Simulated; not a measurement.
All-electron atom: Sg in [Rn] 5f14 6d4 7s2. Calculated with a radial shooting solver on a logarithmic mesh with Libxc functionals: Dirac Kohn-Sham, LDA (Slater exchange, Perdew-Wang correlation), spin-unpolarised, spherical densities, finite nucleus; open shells fill j = l - 1/2 first; Fermi nuclear charge, rms radius 5.97 fm (estimated from 0.836 A^(1/3) + 0.57 fm).

Radial electron density D(r) = 4 pi r^2 rho(r):

```
   r/bohr * D(r) (the largest magnitude, 212, reaches the edge; | marks zero)
0.0008901 |           *
 0.001045 |             *
 0.001216 |                *
 0.001427 |                  *
 0.001675 |                      *
 0.001965 |                         *
 0.002288 |                             *
 0.002685 |                                 *
  0.00315 |                                    *
 0.003668 |                                        *
 0.004304 |                                           *
 0.005051 |                                             *
 0.005927 |                                              *
   0.0069 |                                              *
 0.008097 |                                             *
 0.009502 |                                           *
  0.01115 |                                         *
  0.01298 |                                        *
  0.01523 |                                       *
  0.01788 |                                         *
  0.02098 |                                            *
  0.02442 |                                                *
  0.02866 |                                                    *
  0.03363 |                                                      *
  0.03916 |                                                     *
  0.04595 |                                                 *
  0.05392 |                                             *
  0.06328 |                                             *
  0.07367 |                                                *
  0.08645 |                                                     *
   0.1014 |                                                      *
    0.119 |                                                 *
   0.1386 |                                         *
   0.1626 |                                    *
   0.1909 |                                      *
   0.2222 |                                         *
   0.2607 |                                       *
    0.306 |                              *
   0.3591 |                     *
    0.418 |                *
   0.4906 |               *
   0.5757 |               *
   0.6756 |             *
   0.7865 |          *
   0.9229 |       *
    1.083 |     *
    1.271 |   *
     1.48 |  *
    1.736 | *
    2.038 |*
    2.372 |*
    2.784 |*
    3.267 *
    3.834 *
    4.463 *
    5.237 *
    6.146 *
    7.212 *
    8.396 *
    9.853 *
```

D(r) has 5 maxima, at r = 0.00652, 0.0339, 0.0967, 0.231, 0.527 bohr, and minima at 0.0146, 0.0594, 0.168, 0.468 bohr, inside which lie 2.18, 10.65, 30.36, 63.86 electrons.

Cost: the run behind this took 3.5 s of wall time on one thread (processor not recorded).
